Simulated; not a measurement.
Program: an electronic-structure code. Geometries: PBE0-D4/def2-TZVP. ΔE: electronic, gas phase. CBS: MP2 limit from def2 TZ/QZ plus the TZ coupled-cluster correction, frozen cores. This one scheme is used for every species. DFT in def2-TZVPP. B3LYP here is the variant with VWN-RPA as its local correlation; programs differ in this. Each species was taken in one conformer, which may not be the lowest.

Reaction (hydrogenolysis of the Si–O bond): `FC(F)(F)O[SiH](Cl)Cl` + H₂ → `Cl[SiH2]Cl` + `OC(F)(F)F`

```
             level  ΔE (kJ/mol)  difference from CCSD(T)/CBS
            PBE-D4         66.2                         -7.4
         r2SCAN-D4         76.6                          3.0
           PBE0-D4         65.2                         -8.4
          B3LYP-D4         74.6                          1.0
           ωB97X-V         71.1                         -2.5
           ωB97M-V         73.9                          0.3
            B2PLYP         67.5                         -6.1
               PBE         56.7                        -16.9
            r2SCAN         73.8                          0.2
              PBE0         56.8                        -16.8
             B3LYP         59.7                        -13.9
     HF/def2-TZVPP         56.1                        -17.5
    MP2/def2-TZVPP         77.6                          4.0
SCS-MP2/def2-TZVPP         72.5                         -1.1
   CCSD/def2-TZVPP         67.3                         -6.3
CCSD(T)/def2-TZVPP         71.2                         -2.4
     HF/def2-QZVPP         57.5                        -16.1
    MP2/def2-QZVPP         79.5                          5.9
SCS-MP2/def2-QZVPP         74.1                          0.5
      HF/CBS(def2)         57.7                        -15.9
     MP2/CBS(def2)         80.0                          6.4
    CCSD/CBS(def2)         69.7                         -3.9
       CCSD(T)/CBS         73.6                            0
```

Largest T1 diagnostic among the species: 0.011.

In def2-TZVPP, CCSD(T) changes the Hartree–Fock value by +15.1 kJ/mol (the triples alone add +3.9 kJ/mol) and MP2 changes it by +21.5 kJ/mol. The D4 term adds +15.0 kJ/mol with B3LYP and +8.5 kJ/mol with PBE0; it sums over pairs of atoms, weighted by their polarisabilities, and B3LYP, whose exchange is more repulsive, gets the larger term.

CCSD(T)/CBS has its own doubt, a few kJ/mol and more with outer-core shells, so smaller differences from it don't rank the levels.

Wall times of runs on species here (2 to 9 atoms): CCSD(T)/def2-QZVPP single point, 0.15 s on 2 threads; PBE0-D4/def2-TZVPP single point (4 runs), 0.05 to 3.2 s each on 2 threads, plus one NVIDIA H100 GPU for one of the runs; r2SCAN-D4/def2-TZVPP single point (4 runs), 0.2 to 3.7 s each on 2 threads, plus one NVIDIA H100 GPU for one of the runs; wB97X-V/def2-TZVPP single point (4 runs), 0.15 to 5.5 s each on 2 threads, plus one NVIDIA H100 GPU for one of the runs; CCSD(T)/def2-TZVPP single point (4 runs), 0.1 to 26 s each on 2 threads, plus one NVIDIA H100 GPU for one of the runs; PBE0-D4/def2-TZVP vibrational analysis (3 runs), 0.15 to 60 s each on 2 threads. The processor was AMD EPYC 7R13 (where recorded). Some hosts and some GPUs were shared, and the program was a development build.
